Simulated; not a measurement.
fac-Gd(moe)3 (C9H21GdO6). Total charge 0; octet. Geometry PBE-D4/def2-SVP, basis def2-TZVP.

```tsv
atom	x (Å)	y (Å)	z (Å)
C1	-1.689	0.221	3.064
C2	-0.665	1.312	2.734
C3	1.526	1.379	1.731
C4	-2.674	-0.698	-2.157
C5	-1.819	0.538	-2.457
C6	-0.796	2.291	-1.156
C7	1.442	-3.183	0.288
C8	2.331	-2.040	-0.215
C9	2.061	-0.173	-1.717
Gd10	-0.863	-1.082	0.353
O11	-2.150	-0.379	1.911
O12	0.267	0.739	1.791
O13	-1.965	-1.609	-1.404
O14	-1.214	0.941	-1.209
O15	0.383	-2.690	1.020
O16	1.451	-1.048	-0.789
H17	-1.193	-0.507	3.763
H18	-2.503	0.708	3.666
H19	-0.115	1.655	3.640
H20	-1.153	2.197	2.259
H21	1.440	2.442	1.402
H22	2.038	1.358	2.719
H23	2.144	0.825	0.999
H24	-3.608	-0.344	-1.641
H25	-3.014	-1.109	-3.145
H26	-2.428	1.377	-2.865
H27	-1.007	0.302	-3.186
H28	-0.009	2.515	-1.915
H29	-1.650	2.986	-1.322
H30	-0.383	2.469	-0.146
H31	1.111	-3.773	-0.610
H32	2.103	-3.876	0.876
H33	3.057	-2.385	-0.986
H34	2.899	-1.569	0.623
H35	2.872	0.435	-1.248
H36	2.496	-0.733	-2.576
H37	1.276	0.507	-2.096
```

```tsv
run	HOMO (eV)	LUMO (eV)
A	-4.94	-1.76
B	-8.75	1.24
C	-6.37	0.08
D	-5.19	-0.30
```

In the def2 sets Gd takes a core potential; there is no spin–orbit coupling. Single mean-field runs in def2-TZVP are fitted with def2-universal-jkfit. No other spin state of charge 0 was run. Another isomer (octet) lies 0.16 eV lower at PBE0-D4/def2-TZVP; other spin states weren't run for this one.

HOMO and LUMO are taken over both spins.

Question: The runs used PBE, PBE0, r2SCAN, ωB97M-V. Estimate which is which.

Answer: A PBE (0 % exact exchange); B ωB97M-V (range-separated); C PBE0 (25 % exact exchange); D r2SCAN (0 % exact exchange). Exact exchange lowers occupied and raises empty levels; among semilocal functionals meta-GGAs tend to open the gap a little, and such runs are hard to tell apart. The gap grows from 3.18 eV (PBE) to 10.00 eV (ωB97M-V).

Cost: 4 timed runs behind this (inputs of 37 atoms) needed 8 to 12 s of wall time each, on one NVIDIA H100 GPU, with 4 threads of AMD EPYC 7R13. For example: PBE0-D4/def2-TZVP single point, 8 s; PBE-D4/def2-TZVP single point, 8.5 s; wB97M-V/def2-TZVP single point, 12 s. Launch command: `dft run in.yaml --threads 4 --pin off --events-out ev --progress --plain --max-ram 66560MiB --backend cuda --devices 0, --max-vram 37GiB`. The times give a sense of scale, and aren't a controlled comparison. The hosts and some GPUs were shared, and the program was a development build.
